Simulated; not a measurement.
# Telling isomers of CH4BFO apart by their spectra

These gas-phase data were calculated for one isomer of CH4BFO at r2SCAN-D4/def2-SVP (harmonic, unscaled wavenumbers; equilibrium rotational constants with average atomic masses):

```
rotational constants            : 9.921, 8.139, 4.598 GHz
all wavenumbers above 1500 cm⁻¹ : 3833, 3168, 3126, 3043
```

Candidates:

(1) `CB(O)F`, a singlet
(2) `COBF`, a singlet

Q: Which structure fits?

A: Candidate (1). The band at 3833 cm⁻¹ lies where the O–H stretch is expected; (2) has no mode between 3300 and 4000 cm⁻¹.

The same quantities for all candidates:

|  | rotational constants (GHz) | wavenumbers above 1500 cm⁻¹ | E above the lowest, r2SCAN-D4/def2-SVP (kcal/mol) |
| --- | --- | --- | --- |
| (1) | 9.921, 8.139, 4.598 | 3833, 3168, 3126, 3043 | 0.0 |
| (2) | 47.05, 4.103, 3.867 | 3136, 3125, 3023, 2617, 1523 | 25.0 |

Harmonic stretches to hydrogen usually lie a few per cent above observed fundamentals. Each candidate is one conformer. Programs: an electronic-structure code.

Run times: 4 timed runs behind this (inputs of 8 atoms) needed 33 s to 2.7 min of wall time each, on one thread of Intel Xeon at 2.5 GHz (Skylake/Cascade Lake). The hosts were shared, so the times are rough. The program was a development build.
